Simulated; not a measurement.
Cm4+, 92 electrons, occupied as [Rn] 5f6.

Method: scalar-relativistic Kohn-Sham, r2SCAN, spin-unpolarised, spherical densities, finite nucleus; meta-GGA in the generalised Kohn-Sham scheme; Fermi nuclear charge, rms radius 5.8153 fm; computed with a radial shooting solver on a logarithmic mesh with Libxc functionals.

Energy parts (hartree):
part                       energy
total                 -31200.1026
kinetic                37338.3340
electron-nucleus      -79419.6945
Hartree                11389.8853
exchange-correlation    -508.6274

Orbitals (lengths in bohr, moments of r in powers of bohr; r(90%) holds 90 % of the orbital's charge):
orbital  occ.  eigenvalue (hartree)  r(90%)
1s          2             -4736.424  0.0238
2s          2             -903.1031  0.0841
2p          6             -739.1862  0.0830
3s          2             -232.9765   0.204
3p          6             -187.7850   0.215
3d         10             -150.9440   0.203
4s          2             -62.39420   0.427
4p          6             -47.60897   0.466
4d         10             -33.51863   0.494
4f         14             -18.93813   0.504
5s          2             -15.42428   0.866
5p          6             -10.76771   0.983
5d         10              -6.02952    1.16
6s          2              -3.52667    1.88
6p          6              -2.35206    2.28
5f          6              -1.68683    1.79
6d          0              -1.23491    3.16
7s          0              -1.13582    4.05

The highest occupied level is 5f at -45.901 eV. Summed over all electrons, <r^2> = 46.16 bohr^2, which gives a Langevin (diamagnetic) susceptibility term of -36.6 x 10^-6 cm^3/mol. The electron density at the nucleus is 9.647e+06 e/bohr^3 (large components only). The density falls to 0.001 e/bohr^3 at r = 3.27 bohr.

The calculation behind this needed 0.22 s of wall time on one thread (processor not recorded).
